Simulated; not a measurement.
Reaction (isomerisation): `C=C=[C](F)[SnH3]` → `FC1=[CH][SnH2][CH2]1`

Gas-phase electronic energies from the program, PBE0-D4/def2-TZVP geometries. CCSD(T)/CBS is the MP2 limit (def2-TZVPP, def2-QZVPP) plus CCSD(T) − MP2 in def2-TZVPP, frozen cores. Elements past krypton have def2 core potentials. For Sn outer-core shells are correlated without core-valence functions, which leaves a few kJ/mol of doubt a bond.

| species | SCS-MP2/def2-QZVPP energy (Eh) |
| --- | --- |
| `C=C=[C](F)[SnH3]` | -430.54723 |
| `FC1=[CH][SnH2][CH2]1` | -430.59100 |

Q: Work out ΔE.

A: ΔE = (-430.59100) − (-430.54723) = -0.04377 Eh = -114.9 kJ/mol. CCSD(T)/CBS gives -113.4 kJ/mol.

Largest T1 diagnostic among the species: 0.014.

In def2-TZVPP, CCSD(T) changes the Hartree–Fock value by −23.6 kJ/mol (the triples alone add −1.9 kJ/mol) and MP2 changes it by −40.6 kJ/mol. From PBE to PBE0 (25 % exact exchange), in def2-TZVPP and without D4, ΔE moves by −12.8 kJ/mol.

Wall times of runs on species here (10 atoms): PBE0-D4/def2-TZVPP single point (2 runs), 1.9 to 2.7 s each; CCSD(T)/def2-TZVPP single point (2 runs), 67 s to 3.2 min each. They ran on 4 threads of AMD EPYC 9R45 or Arm Neoverse V2. The hosts were shared with other jobs. The program was a development build.
